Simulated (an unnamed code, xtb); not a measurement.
Final energies of GeH2Si2, multiplicity 1 in kcal/mol relative to the start "[SiH]1=[SiH][Ge]1", each level at its own relaxed geometry (xtb for GFN2-xTB, else the unnamed code in def2-TZVP; correlated levels with the program's default frozen cores; the unnamed code runs restricted). A star marks a level that ends at another structure (bonds, symmetry or shape) than MP2. A few starts can't show that the lowest structure is among them.

Each isomer stands in the conformation that its start led to.

MP2 started from a stationary point reached with PBE/def2-TZVP, and so inherits that basin.

The structure taken as zero, at frozen-core MP2/def2-TZVP:

```xyz
5

Ge     0.0702     2.0124    -0.0709
Si     1.0657    -0.1319     0.0091
Si    -1.0724    -0.0577    -0.0025
H      2.2739    -0.9914     0.0446
H     -2.3375    -0.8314     0.0196
```
Charge 0, spin multiplicity 1.

| start | ends at MP2 as | GFN2-xTB | PBE | PBE0 | MP2 |
|---|---|---|---|---|---|
| [H][Ge@SP1]1=[SiH][Si]1 | same bonds (Cs) | 4.5* | 10.8 | 10.4 | 8.4 |
| [SiH]1=[SiH][Ge]1 | same bonds (C2v) | 0.0 | 0.0 | 0.0 | 0.0 |

* [H][Ge@SP1]1=[SiH][Si]1, GFN2-xTB: same bonds (Cs); against MP2: Ge–Si 2.49/2.71 against 2.18/2.36 Å; Ge–H 1.70 against 1.52 Å; sorted bond angles differing by up to 70°; H–Ge–Si–Si torsions 1/179° against 180°.
